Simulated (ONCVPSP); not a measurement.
# Building the ONCV potential for Cd (LDA (Perdew-Zunger), scalar-relativistic).

ONCVPSP 4.0.1 input, shortened (lines: element, Z, core and valence counts, functional; n l f; lmax; l rc ep ncon nbas qcut; lloc lpopt rc5 dvloc0; l nproj debl; icmod fcfact rcfact), LDA (Perdew-Zunger), scalar-relativistic:

```
  Cd 48.00    9    1        3      upf
    1    0    2.00
    2    0    2.00
    2    1    6.00
    3    0    2.00
    3    1    6.00
    3    2   10.00
    4    0    2.00
    4    1    6.00
    4    2   10.00
    5    0    2.00
    2
    0    2.35    0.00    4    8    2.90
    1    2.40    0.15    4    7    4.20
    2    2.10    0.12    4    7    4.20
    4    5    2.10    0.00
    0    3    1.70
    1    1    2.80
    2    2    3.30
    3    3.00    1.15
```

Does this generation succeed?

No. ONCVPSP 4.0.1 stopped with "ERROR pspot: first pseudo wave function has node, program will stop": the optimised pseudo-wave of the first projector has a node, so the radial equation cannot be inverted for a potential. It happened in the d channel.

Timing: the ONCVPSP run behind this lasted 1.3 s of wall time on one thread (processor not recorded).
